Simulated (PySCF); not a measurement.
# Electronic absorption of C4H10Se

C₄H₁₀Se.
Geometry (PBE0-D3(BJ)/def2-SVP, Å), atoms numbered from 1 in this order:
```xyz
15
C4H10Se angstrom
C     -2.155    0.580    0.288
C     -0.879    0.108   -0.396
C     -0.043   -0.794    0.495
Se     1.592   -1.476   -0.321
C      2.582    0.193   -0.363
H     -1.933    1.147    1.206
H     -2.794   -0.271    0.574
H     -2.746    1.233   -0.372
H     -0.280    0.982   -0.702
H     -1.121   -0.432   -1.326
H     -0.608   -1.697    0.778
H      0.234   -0.287    1.434
H      2.657    0.621    0.647
H      3.592   -0.043   -0.724
H      2.122    0.919   -1.047
```

Computed, not measured: TDDFT wB97X-D/def2-SVPD, vertical, gas phase, core orbitals frozen in the response (PySCF). The wB97X-D/def2-SVPD calculation is non-relativistic and has no spin–orbit coupling, an omission that weighs most on selenium.

Question: Predict the UV-vis stick spectrum at this level.

Answer: 

```tsv
state	E (eV)	E (kJ/mol)	λ (nm)	f	main configurations (H = HOMO, L = LUMO)
S1	4.84	467	256.4	0.0001	H→L (80%), H→L+5 (12%)
S2	5.75	554	215.8	0.034	H→L+1 (57%), H→L+2 (32%)
S3	6.13	592	202.2	0.031	H→L+2 (54%), H→L+1 (28%), H→L+4 (9%)
S4	6.64	640	186.8	0.043	H→L+3 (87%)
S5	6.97	672	178.0	0.0014	H→L+5 (62%), H→L (16%), H→L+4 (9%)
S6	7.13	688	173.9	0.014	H→L+6 (79%), H→L+1 (10%)
```

The lowest singlet lies at 4.84 eV (256 nm, ultraviolet) and is dark (f under 0.0005); its leading configuration is HOMO→LUMO (80%). The most intense listed level is S4 at 6.64 eV (187 nm, f = 0.043), 1.80 eV above S1. Löwdin shares by element: HOMO selenium 72%, carbon 18% or more; LUMO selenium 72%, carbon 11% or more (atoms not listed hold the other 17%). The oscillator strengths of these states sum to 0.124; summed over the whole spectrum of an exact calculation they would give the number of electrons, 68 (Thomas–Reiche–Kuhn). Of the 6 states listed, 4 reach f = 0.01 and 1 stays under 0.0005. Weighted by f, the mean energy of these states is 6.32 eV. The window holds the lowest 6 singlets.

The run took 39 s of wall time on one thread, Arm Neoverse V1, on a shared host.

One conformer stands for the species.
